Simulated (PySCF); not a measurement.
Gas-phase reaction: Zn + 2 FO → ZnF₂ + 2 O. Level: ωB97X-V/def2-TZVP†; standard pressure 1 bar.

Method: PySCF energies plus ideal-gas RRHO corrections (1 bar). † marks an energy on the PBE0/def2-TZVP geometry and frequencies. Open shells (unrestricted): FO (multiplicity 2, electronic degeneracy 4), O (multiplicity 3, electronic degeneracy 9); the rest are closed-shell singlets. Spin-orbit splitting is ignored; it lowers the true energy and changes the entropy of FO, O. Zn: all electrons, no relativistic terms. The harmonic model lacks anharmonicity and excited electronic states, which grow with temperature; levels with a mode under 35 cm⁻¹ are left out.

```
T (K)  1000/T (1/K)  log10 K
-----  ------------  -------
600          1.6667    27.90
800          1.2500    20.83
1000         1.0000    16.62
1200         0.8333    13.83
1400         0.7143    11.85
1600         0.6250        ?
```

Question: Fit log10 K = a + b·(1000/T) to the five rows, get the mean ΔH° and ΔS°, and predict log10 K at 1600 K.

Answer: Means: 1000/T = 1.0929, log10 K = 18.206. Sums of products about the means: Sxy = 9.66438, Sxx = 0.573287, so b = Sxy/Sxx = 16.86 and a = 18.206 − (16.86)×1.0929 = -0.22.
ΔH° = −R ln 10 × 1000 K × b = −19.145 × (16.86) = -323 kJ; ΔS° = R ln 10 × a = -4 J/K. The run's own values go from -326 kJ and -9 J/K at 600 K to -315 kJ and 2 J/K at 1600 K.
Prediction at 1600 K: -0.22 + (16.86)×0.6250 = 10.32. The computed value is 10.38, 0.06 from the line.
For scale, ΔH°(298 K) is -330 kJ at this level, -327 kJ at ωB97M-V/def2-TZVP†, and runs from -709 to -147 kJ over the 19 levels computed.
